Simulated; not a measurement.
Consider the redistribution: `B[SiH](C)BF` + `BN(C)CN` → `BCN(B)C` + `C[SiH](N)BF`.

Program: an electronic-structure code. Geometries: PBE0-D4/def2-TZVP. ΔE: electronic, gas phase. CCSD(T)/CBS adds triple-zeta CCSD(T) − MP2 to the extrapolated MP2 energy (def2 sets, frozen cores). Functionals use def2-TZVPP. B3LYP here is the variant with VWN-RPA as its local correlation; programs differ in this. One conformer a species, not always the lowest.

`B[SiH](C)BF`:

Cartesian coordinates in Å:
```
B 0.052 1.689 0.969
Si 0.382 0.179 -0.300
C -1.095 -0.355 -1.335
B 1.036 -1.293 0.954
F 0.239 -2.304 1.262
H -1.052 2.011 1.302
H 0.969 2.261 1.482
H 1.555 0.509 -1.168
H -1.927 -0.638 -0.686
H -0.849 -1.214 -1.963
H -1.433 0.454 -1.985
H 2.124 -1.300 1.469
```

`BN(C)CN`:

Cartesian coordinates in Å:
```
B -0.051 0.797 1.342
N -0.121 -0.156 0.341
C -0.578 -1.508 0.579
C 0.243 0.041 -1.069
N 0.713 1.328 -1.454
H -0.385 0.482 2.448
H 0.332 1.905 1.106
H -1.457 -1.738 -0.034
H -0.842 -1.631 1.628
H 0.202 -2.235 0.325
H -0.638 -0.207 -1.675
H 1.010 -0.703 -1.319
H 0.021 2.043 -1.275
H 1.549 1.583 -0.944
```

`BCN(B)C`:

Cartesian coordinates in Å:
```
B 0.682 1.990 -0.079
C 0.069 0.756 0.629
N -0.195 -0.440 -0.146
B -0.586 -0.401 -1.475
C -0.136 -1.663 0.624
H 0.634 3.048 0.479
H 1.301 1.882 -1.093
H -0.784 0.998 1.278
H 0.891 0.557 1.352
H -0.832 -1.428 -2.040
H -0.684 0.660 -2.022
H -0.838 -1.629 1.465
H 0.868 -1.818 1.036
H -0.391 -2.511 -0.009
```

`C[SiH](N)BF`:

```xyz
12

C     1.454    0.615   -0.458
Si   -0.375    0.305   -0.154
N    -1.103   -0.928   -1.115
B    -0.678   -0.227    1.789
F    -0.392    0.632    2.758
H     1.816    1.425    0.181
H     2.053   -0.276   -0.251
H     1.630    0.904   -1.498
H    -1.085    1.584   -0.456
H    -1.185   -0.841   -2.115
H    -1.038   -1.894   -0.839
H    -1.095   -1.298    2.157
```

CCSD(T)/CBS gives -28.3 kcal/mol.

Task: Another level gave -29.7 kcal/mol. Which?
A. PBE0-D4/def2-TZVPP
B. MP2/def2-TZVPP
C. PBE/def2-TZVPP
D. B3LYP-D4/def2-TZVPP

Result: B. MP2/def2-TZVPP -29.7, B3LYP-D4 -27.7, PBE0-D4 -25.4, PBE -23.5 kcal/mol.

Largest T1 diagnostic among the species: 0.014.

In def2-TZVPP, CCSD(T) changes the Hartree–Fock value by +3.4 kcal/mol (the triples alone add +0.7 kcal/mol) and MP2 changes it by +0.7 kcal/mol. From PBE to PBE0 (25 % exact exchange), in def2-TZVPP and without D4, ΔE moves by −1.9 kcal/mol.

CCSD(T)/CBS has its own doubt, a few kJ/mol and more with outer-core shells, so smaller differences from it don't rank the levels.

Wall times of runs on species here (12 to 14 atoms): PBE0-D4/def2-TZVPP single point (4 runs), 1.2 to 3.4 s each; B3LYP-D4/def2-TZVPP single point (4 runs), 1.9 to 5.5 s each; PBE0-D4/def2-TZVP relaxation (4 runs), 10 to 64 s each; CCSD(T)/def2-TZVPP single point (4 runs), 77 s to 3.6 min each. They ran on 4 threads of various AMD EPYC and Arm Neoverse processors. The hosts were shared, and the program was a development build.
